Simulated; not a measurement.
A nudged elastic band was laid between two geometries of C2H6ClFOSi (12 atoms, charge 0, multiplicity 1).

All numbers below come from RKS PBE0-D4/def2-SVP.

```yaml
movable_images: 5
climbing_image: yes
spring: 5.0 eV/Å²
optimiser: quadratic models (default)
start_path: through a guess of the saddle point
force_threshold: 0.03 eV/Å
iteration_limit: 60
end_points: relaxed
```

Initial state:

```xyz
12
Properties=species:S:1:pos:R:3
O -1.414 -1.154 0.632
C -0.044 -1.378 0.380
Si 0.782 0.321 0.459
C -0.129 1.409 -0.821
F -0.019 0.839 -2.056
Cl 0.583 3.050 -0.847
H -1.891 -1.983 0.525
H 0.141 -1.802 -0.628
H 0.422 -2.071 1.109
H 2.218 0.235 0.068
H 0.626 0.942 1.805
H -1.199 1.537 -0.594
```

Final state:

```xyz
12
Properties=species:S:1:pos:R:3
O -1.444 -1.398 0.417
C -0.042 -1.467 0.226
Si 0.715 0.258 0.444
C -0.111 1.368 -0.873
F 0.196 0.896 -2.115
Cl 0.472 3.052 -0.705
H -1.612 -1.243 1.353
H 0.125 -1.787 -0.816
H 0.442 -2.234 0.862
H 2.191 0.296 0.233
H 0.351 0.797 1.789
H -1.207 1.408 -0.780
```

Task: Which bonds break or form, and what moves?

Result: No bond is made or broken. The dihedral H7–O1–C2–H9 goes from -64 to 56°.

Task: Give the energies along the band, and the barrier.

Result: The forces met the threshold. The highest image is number 3 of 0 to 6, 0.065 eV above the first end and 0.037 eV above the last; the last end lies 0.027 eV above the first. A vibrational analysis at the climbing image gives one clearly imaginary mode, 302i cm⁻¹: a first-order saddle point.

| image | path coordinate (Å) | energy (eV) | dihedral H7–O1–C2–H9 (°) |
| --- | --- | --- | --- |
| 0 | 0.00 | 0.000 | -64 |
| 1 | 0.31 | 0.010 | -50 |
| 2 | 0.62 | 0.043 | -26 |
| 3 | 0.93 | 0.065 | 4 |
| 4 | 1.16 | 0.052 | 26 |
| 5 | 1.39 | 0.033 | 45 |
| 6 | 1.63 | 0.027 | 56 |

Task: What is the geometry of the highest image?

Result: 
```xyz
12
Properties=species:S:1:pos:R:3
O -1.449 -1.226 0.397
C -0.050 -1.420 0.250
Si 0.754 0.286 0.433
C -0.110 1.410 -0.846
F 0.114 0.923 -2.100
Cl 0.533 3.077 -0.722
H -1.755 -1.727 1.157
H 0.168 -1.840 -0.750
H 0.364 -2.137 0.981
H 2.215 0.277 0.131
H 0.491 0.837 1.794
H -1.198 1.485 -0.691
```

Task: What are the harmonic wavenumbers there?

Result: 302i, 54, 76, 122, 187, 274, 299, 385, 522, 606, 671, 725, 793, 807, 874, 932, 1079, 1101, 1137, 1199, 1287, 1338, 1351, 1448, 2243, 2254, 3036, 3095, 3121, 3921 cm⁻¹.

The run took 2.1 min on 2 threads of Arm Neoverse V2, with other jobs on the host, peak memory 0.31 GiB.
